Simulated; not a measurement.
Basis sets compared for 1-butyl-3-methylimidazolium nonaflate, `CCCCn1cc[n+](C)c1.O=S(=O)([O-])C(F)(F)C(F)(F)C(F)(F)C(F)(F)F`. Charge 0, multiplicity 1. Geometry PBE-D4/def2-SVP. The program on 2 threads of AMD EPYC 7R13 on a shared host and a share (18 GiB) of an NVIDIA H100 80GB HBM3; times are rough, and most runs start from earlier orbitals.

Cartesian coordinates in Å:
```
C 4.621 2.968 1.522
C 4.069 1.849 0.638
C 2.579 2.010 0.321
C 1.996 0.931 -0.590
N 2.051 -0.415 0.003
C 2.887 -1.448 -0.363
C 2.472 -2.567 0.321
N 1.391 -2.190 1.096
C 0.502 -3.077 1.846
C 1.143 -0.886 0.877
H 4.503 3.960 1.038
H 5.700 2.826 1.735
H 4.091 3.011 2.496
H 4.640 1.807 -0.317
H 4.239 0.867 1.133
H 1.989 2.050 1.264
H 2.402 2.986 -0.180
H 0.923 1.110 -0.816
H 2.549 0.869 -1.548
H 3.693 -1.311 -1.089
H 2.848 -3.594 0.311
H 0.440 -2.748 2.901
H 0.909 -4.103 1.805
H -0.500 -3.018 1.365
H 0.279 -0.322 1.246
O -1.756 -1.823 0.208
S -1.279 -0.900 -0.873
O -1.092 0.526 -0.419
O -0.163 -1.428 -1.715
C -2.733 -0.798 -2.075
F -2.492 0.198 -2.959
F -2.794 -1.971 -2.753
C -4.147 -0.581 -1.449
F -4.501 -1.688 -0.760
F -5.015 -0.432 -2.497
C -4.325 0.660 -0.519
F -3.776 0.398 0.687
F -3.728 1.743 -1.070
C -5.823 1.041 -0.270
F -5.881 1.930 0.739
F -6.367 1.603 -1.360
F -6.544 -0.040 0.072
```

Single mean-field runs in def2-SVP, def2-TZVP are fitted with def2-universal-jkfit.

Binding counts from free atoms (C triplet, N quartet, H doublet, O triplet, S triplet, F doublet) in the same basis, without a counterpoise term.

```
           level  functions  energy (Eh)  HOMO (eV)  LUMO (eV)  binding per atom (eV)  wall time
       HF/STO-3G        154   -2061.6563      -5.00       5.07                   2.86      8.5 s
 PBE-D4/def2-SVP        457   -2094.9055      -5.11      -2.07                   4.58       15 s
PBE0-D4/def2-SVP        457   -2094.9541      -6.90      -1.18                   4.41       13 s
```

(1) Estimate the rows for HF/def2-TZVP, PBE-D4/def2-TZVP (with forces), PBE0-D4/def2-TZVP.

Answers

(1) 
```csv
level,functions,energy (Eh),HOMO (eV),LUMO (eV),binding per atom (eV),wall time
HF/def2-TZVP,933,-2089.7507,-10.30,2.40,2.90,16 s
PBE-D4/def2-TZVP (with forces),933,-2097.0772,-5.52,-2.21,4.52,22 s
PBE0-D4/def2-TZVP,933,-2097.1178,-7.19,-1.27,4.36,16 s
```
